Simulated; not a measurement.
`C[SiH2][BH][ZnH]` + HBr → `[ZnH][Br]` + `B[SiH2]C`  (cleavage of the Zn–B bond)

Gas-phase electronic energies from the program, PBE0-D4/def2-TZVP geometries. CCSD(T)/CBS is the MP2 limit (def2-TZVPP, def2-QZVPP) plus CCSD(T) − MP2 in def2-TZVPP, frozen cores. Functionals use def2-TZVPP. For Br outer-core shells are correlated without core-valence functions, which leaves a few kJ/mol of doubt a bond. Scalar relativity is left out up to krypton. Each species was taken in one conformer, which may not be the lowest.

`C[SiH2][BH][ZnH]`:

Cartesian coordinates in Å:
```
C -1.108 -0.393 1.213
Si 0.541 0.428 0.846
B 0.991 0.676 -1.088
Zn 0.191 -0.431 -2.651
H -1.937 0.234 0.877
H -1.234 -0.568 2.283
H -1.185 -1.355 0.699
H 1.652 -0.478 1.298
H 0.656 1.680 1.654
H 1.858 1.474 -1.321
H -0.425 -1.269 -3.811
```

HBr:

```xyz
2

Br    0.402    0.583   -0.055
H    -0.402   -0.583    0.055
```

`[ZnH][Br]`:

```xyz
3

Zn   -0.189   -0.125    0.077
Br    1.581    1.046   -0.646
H    -1.392   -0.921    0.569
```

`B[SiH2]C`:

Z-matrix (Å, degrees):
```
Si
C 1 1.876
B 1 2.010 2 116.0
H 1 1.496 2 109.7 3 -120.9
H 1 1.495 2 109.8 3 122.6
H 2 1.092 1 110.7 3 -60.3
H 2 1.092 1 110.7 3 59.3
H 2 1.092 1 111.2 3 179.5
H 3 1.197 1 119.3 2 177.5
H 3 1.197 1 123.7 2 -3.1
```

CCSD(T)/CBS gives -173.9 kJ/mol.

**Question.** Another level gave -174.7 kJ/mol. Which?
A. PBE/def2-TZVPP
B. HF/def2-TZVPP
C. PBE0/def2-TZVPP
D. B2PLYP/def2-TZVPP

**Answer.** D. B2PLYP -174.7, PBE -156.7, HF/def2-TZVPP -211.8, PBE0 -169.0 kJ/mol.

Largest T1 diagnostic among the species: 0.014.

From PBE to PBE0 (25 % exact exchange), in def2-TZVPP and without D4, ΔE moves by −12.3 kJ/mol. The D4 term adds +4.6 kJ/mol with B3LYP and +2.7 kJ/mol with PBE0; it sums over pairs of atoms, weighted by their polarisabilities, and B3LYP, whose exchange is more repulsive, gets the larger term.

B3LYP here is the variant with VWN-RPA as its local correlation; programs differ in this.

Wall-clock times of runs on species here (2 to 11 atoms): PBE0-D4/def2-TZVPP single point (4 runs), 0.5 to 4 s each on 2 to 4 threads; CCSD(T)/def2-QZVPP single point, 6.5 s on 2 threads; PBE0-D4/def2-TZVP relaxation (4 runs), 2.5 to 51 s each on 2 to 4 threads; MP2/def2-QZVPP single point, 17 s on 2 threads; CCSD(T)/def2-TZVPP single point (2 runs), 0.89 to 36 s each on 2 threads; PBE0-D4/def2-TZVP vibrational analysis (2 runs), 3.5 to 82 s each on 2 threads. They ran on various AMD EPYC and Arm Neoverse processors (where recorded). Some hosts were shared with other jobs. The program was a development build.
